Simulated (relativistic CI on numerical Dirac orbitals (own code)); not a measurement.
# Sensitivity of the levels of Cn24+ to α and to the nuclear radius

Calculated at this level of theory: Dirac-Coulomb-Breit CI, orbitals from a KLI potential per configuration, derivatives by finite differences, unscaled Slater integrals, QED left out (own radial code, finite nucleus).

CI space (outside the closed core [Xe] 4f14 5d10): 5f8 6s2, 5f10, 5f9 6s. The list is cut by size and lacks configurations that can hold low levels.

With x = (α/α₀)² − 1 an excitation energy changes as ω = ω₀ + qx; K = 2q/ω₀ is the relative enhancement. Terms are leading LS components, so labels can repeat. The field-shift factor is F = δν/δ⟨r²⟩ for the transition from the lowest level.

Lowest level 5f8 6s2 5G_6.

| Level | ω₀ (cm⁻¹) | q (cm⁻¹) | F (GHz/fm²) |
| --- | --- | --- | --- |
| 5f8 6s2 5D_4 | 7028.6 | -4126 | -3.1 |
| 5f8 6s2 3P_2 | 24432.3 | 969.2 | 3.4 |
| 5f8 6s2 7F_5 | 37922.6 | 45370 | 46.1 |
| 5f8 6s2 5D_0 | 43617.4 | 19990 | 15.6 |
| 5f8 6s2 7F_3 | 44482.1 | 44400 | 45.4 |
| 5f8 6s2 7F_6 | 45795.3 | 32290 | 35.1 |
| 5f8 6s2 7F_1 | 54113.6 | 49000 | 49.2 |
| 5f8 6s2 3H_4 | 58855.5 | 34620 | 38.8 |
| 5f8 6s2 3M_10 | 64603.9 | 35490 | 42.2 |
| 5f8 6s2 3I_7 | 65195.9 | 34620 | 41.2 |
| 5f8 6s2 5H_5 | 71953.5 | 38550 | 44.1 |
| 5f8 6s2 3K_8 | 72525.3 | 36280 | 43.4 |
| 5f8 6s2 5K_9 | 76311.2 | 37690 | 45.5 |

At this charge energies of transitions that change n are usually good to better than 1 %, and those within a shell (Δn = 0) to a few per cent. Terms inside the open d or f shell come out 10 to 20 % too wide with unscaled integrals.

Task: Which transition from the lowest level has the largest |K|?

Result: 5f8 6s2 7F_5 at 37922.6 cm⁻¹, K = 2.39.
